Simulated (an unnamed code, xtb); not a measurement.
One start relaxed at several levels (xtb for GFN2-xTB, else the unnamed code in def2-TZVP; the unnamed code runs restricted): C2H10OSi2 (intended: SMILES C[C@@H]([SiH3])[SiH2]O), torsions set: Si3-C2-Si4-O5 = 180 deg, H6-C1-C2-Si3 = 60 deg, Si4-C2-Si3-H10 = 180 deg.

```xyz
15

C      0.8161    -0.4137    -1.3121
C     -0.2212     0.1940    -0.3709
Si    -1.6259    -1.0093    -0.0666
Si     0.5572     0.6657     1.2698
O      1.8483     1.7690     1.0164
H      0.3468    -0.6625    -2.2878
H      1.2215    -1.3519    -0.8766
H      1.6565     0.2924    -1.4864
H     -0.6405     1.1115    -0.8345
H     -2.2398    -1.3825    -1.3496
H     -2.6361    -0.3793     0.7967
H     -1.1024    -2.2146     0.5928
H     -0.4595     1.2860     2.1327
H      1.0730    -0.5437     1.9279
H      1.4061     2.6388     0.8479
```
Charge 0, spin multiplicity 1.

Bonds are judged by distance (1.2 times the sum of covalent radii, 1.32 for bridging hydrogen, 1.5 where pieces are held stiffly; atoms across a flat four-ring of two O, N, S or halogen bridges, and doubly bridged s-block atoms, are not joined).

```json
[
 {"level": "GFN2-xTB", "first stationary point": "minimum", "lowering from it (kcal/mol)": "0.0", "final structure": "same bonds", "point group": "C1", "C–C bonds (Å)": "1.530", "C–Si bonds (Å)": "1.902 to 1.906", "O–Si bonds (Å)": "1.629", "lowest mode (cm⁻¹)": "57", "rough cost (core-s, shared machine)": "-"},
 {"level": "PBE", "first stationary point": "minimum", "lowering from it (kcal/mol)": "0.0", "final structure": "same bonds", "point group": "C1", "C–C bonds (Å)": "1.545", "C–Si bonds (Å)": "1.884 to 1.893", "O–Si bonds (Å)": "1.672", "lowest mode (cm⁻¹)": "51", "rough cost (core-s, shared machine)": "500"},
 {"level": "B3LYP (VWN5)", "first stationary point": "minimum", "lowering from it (kcal/mol)": "0.0", "final structure": "same bonds", "point group": "C1", "C–C bonds (Å)": "[?]", "C–Si bonds (Å)": "[?]", "O–Si bonds (Å)": "[?]", "lowest mode (cm⁻¹)": "54", "rough cost (core-s, shared machine)": "900"}
]
```

Q: Estimate the withheld B3LYP (VWN5) entries.

A: 
- B3LYP (VWN5), C–C bonds (Å): 1.548
- B3LYP (VWN5), C–Si bonds (Å): 1.879 to 1.889
- B3LYP (VWN5), O–Si bonds (Å): 1.658

GFN2-xTB: Another start of this set ends 1.09 kcal/mol lower at this level (same bonds; that end against this one: another conformation, C–C–Si–O torsions 176° against 52°; C1).
PBE: Another start of this set ends 0.26 kcal/mol lower at this level (same bonds; that end against this one: another conformation, C–C–Si–O torsions 173° against 55°; C1).
B3LYP (VWN5): Another start of this set ends 0.25 kcal/mol lower at this level (same bonds; that end against this one: another conformation, O–Si–C–Si torsions 52° against 178°; C1).
